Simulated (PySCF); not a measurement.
CF2I, charge +1, singlet, geometry from GFN2-xTB (a state made from the parent by changing its charge) (all electrons, no relativity); M062X/3-21G (PySCF).

PySCF was given this input:
```python
from pyscf import gto, scf, dft

mol = gto.Mole()
mol.atom = '''
    F    -1.933294   -1.016623   -0.002340
    C    -1.228301    0.027415   -0.008721
    F    -1.885852    1.101864   -0.024776
    I     0.787587   -0.017578    0.005592
'''
mol.basis = '3-21g'
mol.charge = 1
mol.spin = 0
mol.verbose = 4
mol.build()

mf = dft.RKS(mol)
mf.xc = 'm062x'
mf.kernel()
```

Output, abridged:

```
PySCF version 2.14.0

[INPUT] verbose = 4
[INPUT] num. atoms = 4
[INPUT] num. electrons = 76
[INPUT] charge = 1
[INPUT] spin (= nelec alpha-beta = 2S) = 0
[INPUT] symmetry False subgroup None
[INPUT] Mole.unit = angstrom
[INPUT] Symbol           X                Y                Z      unit          X                Y                Z       unit  Magmom
[INPUT]  1 F     -1.933294000000  -1.016623000000  -0.002340000000 AA   -3.653396178265  -1.921139041934  -0.004421959131 Bohr   0.0
[INPUT]  2 C     -1.228301000000   0.027415000000  -0.008721000000 AA   -2.321152488529   0.051806841705  -0.016480301532 Bohr   0.0
[INPUT]  3 F     -1.885852000000   1.101864000000  -0.024776000000 AA   -3.563743791463   2.082221186518  -0.046819854462 Bohr   0.0
[INPUT]  4 I      0.787587000000  -0.017578000000   0.005592000000 AA    1.488323729268  -0.033217605818   0.010567348489 Bohr   0.0

nuclear repulsion = 323.216222635864
number of shells = 28
number of NR pGTOs = 126
number of NR cGTOs = 58
basis = 3-21g
ecp = {}

******** <class 'pyscf.dft.rks.RKS'> ********
method = RKS
initial guess = minao
damping factor = 0
level_shift factor = 0
DIIS = <class 'pyscf.scf.diis.CDIIS'>
diis_start_cycle = 1
diis_space = 8
diis_damp = 0
SCF conv_tol = 1e-09
SCF conv_tol_grad = None
SCF max_cycles = 50
direct_scf = True
direct_scf_tol = 1e-13
XC library pyscf.dft.libxc version 7.1.2
    S. Lehtola, C. Steigemann, M. J. T. Oliveira, and M. A. L. Marques,  SoftwareX 7, 1–5 (2018)
XC functionals = m062x
    Y. Zhao and D. G. Truhlar,  Theor. Chem. Acc. 120, 215 (2008)
    Y. Zhao and D. G. Truhlar,  Theor. Chem. Acc. 120, 215 (2008)
radial grids:
    Treutler-Ahlrichs [JCP 102, 346 (1995); DOI:10.1063/1.469408] (M4) radial grids

becke partition: Becke, JCP 88, 2547 (1988); DOI:10.1063/1.454033
pruning grids: <function nwchem_prune>
grids dens level: 3
symmetrized grids: False
atomic radii adjust function: <function treutler_atomic_radii_adjust>
small_rho_cutoff = 0
Set gradient conv threshold to 3.16228e-05
Initial guess from minao.
tot grids = 64600
init E= -7109.81199727724
  HOMO = -0.369047080015301  LUMO = -0.0633125726820642  gap/eV = 8.31946
cycle= 1 E= -7126.13060993326  delta_E= -16.3  |g|= 0.866  |ddm|=  2.4
  HOMO = -0.583493669247486  LUMO = -0.497118169056096  gap/eV = 2.35040
cycle= 2 E= -7125.73913026075  delta_E= 0.391  |g|= 1.53  |ddm|= 2.46
  HOMO = -0.619494103122443  LUMO = -0.348922255749212  gap/eV = 7.36263
cycle= 3 E= -7126.35930458393  delta_E= -0.62  |g|= 0.173  |ddm|= 1.69
  HOMO = -0.584635774143301  LUMO = -0.345295189705372  gap/eV = 6.51279
cycle= 4 E= -7126.3637752119  delta_E= -0.00447  |g|= 0.0991  |ddm|= 0.303
  HOMO = -0.587146160533168  LUMO = -0.328691521144753  gap/eV = 7.03291
cycle= 5 E= -7126.36582020883  delta_E= -0.00204  |g|= 0.00716  |ddm|= 0.0964
  HOMO = -0.589938299013135  LUMO = -0.328638388333335  gap/eV = 7.11033
cycle= 6 E= -7126.36586247282  delta_E= -4.23e-05  |g|= 0.00232  |ddm|= 0.0241
  HOMO = -0.589378105118367  LUMO = -0.328517273842598  gap/eV = 7.09838
cycle= 7 E= -7126.36586710621  delta_E= -4.63e-06  |g|= 0.000655  |ddm|= 0.00885
  HOMO = -0.589320891841464  LUMO = -0.328541467341124  gap/eV = 7.09617
cycle= 8 E= -7126.36586749139  delta_E= -3.85e-07  |g|= 0.0001  |ddm|= 0.00294
  HOMO = -0.589311725292712  LUMO = -0.32855305740479  gap/eV = 7.09560
cycle= 9 E= -7126.36586749696  delta_E= -5.57e-09  |g|= 2.28e-05  |ddm|= 0.000342
  HOMO = -0.589312141272091  LUMO = -0.328552756280807  gap/eV = 7.09562
cycle= 10 E= -7126.36586749703  delta_E= -6.91e-11  |g|= 1.3e-05  |ddm|= 2.54e-05
  HOMO = -0.589312405418579  LUMO = -0.328551441435169  gap/eV = 7.09567
Extra cycle  E= -7126.36586749701  delta_E= 2.09e-11  |g|= 1.65e-05  |ddm|= 1.81e-05
converged SCF energy = -7126.36586749701
```
